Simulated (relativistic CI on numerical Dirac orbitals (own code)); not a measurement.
## Slater and spin-orbit integrals, Bk I

Computed by Dirac-Coulomb-Breit CI, orbitals from a KLI potential per configuration, QED by a radiative potential, valence Slater integrals scaled by 0.85, P86 correlation energy added to each configuration (own radial code, finite nucleus).

Slater integrals F^k, G^k are unscaled and averaged over j, outside the closed core [Rn]; ζ comes from projecting the Hamiltonian with its Breit term on Σ l·s of the shell.

- 5f⁹7s²: F^2(5f,5f) = 78336, F^4(5f,5f) = 50612, F^6(5f,5f) = 36978, ζ(5f) = 3069.4 cm⁻¹; <r>(5f) = 1.259, <r^2>(5f) = 2.03 (bohr units).
- 5f⁹7s8s: F^2(5f,5f) = 78930, F^4(5f,5f) = 51022, F^6(5f,5f) = 37283, ζ(5f) = 3046.5, G^3(5f,7s) = 3891.6, G^3(5f,8s) = 356.83, G^0(7s,8s) = 1058.2 cm⁻¹; <r>(5f) = 1.247, <r^2>(5f) = 1.962, <r>(7s) = 3.821, <r^2>(7s) = 16.62, <r>(8s) = 10.9, <r^2>(8s) = 132.1 (bohr units).
- 5f⁸7s²9s: F^2(5f,5f) = 83581, F^4(5f,5f) = 54359, F^6(5f,5f) = 39832, ζ(5f) = 3235.8, G^3(5f,9s) = 148.59 cm⁻¹; <r>(5f) = 1.185, <r^2>(5f) = 1.721, <r>(9s) = 19.43, <r^2>(9s) = 424.2 (bohr units).

Correlation outside the listed configurations is missing or only estimated: errors of thousands of cm⁻¹ between configurations and terms are usual at this charge. Rates and lifetimes follow the computed energies and can be off by large factors. The fine structure of a lone outer electron comes out too small, for d and f at times inverted, and misplaced configurations move strength between like terms.

Averages of the first 7 configurations, taken without configuration mixing, which lowers the lowest level and can move excited configurations by several eV; other configurations of the list can lie among them:

```csv
Configuration,Parity,States,Average energy above the lowest level (eV)
5f⁹7s²,odd,2002,5.7
5f⁹7s8s,odd,8008,9.3
5f⁸7s²9s,even,6006,11.7
5f¹⁰7s,even,2002,9.9
5f⁷7s²8s²,odd,3432,24.3
5f⁸7s8s²,even,6006,17.1
5f¹¹,odd,364,17.1
```

The run behind this took 2.9 s (wall time) on one thread (processor not recorded).
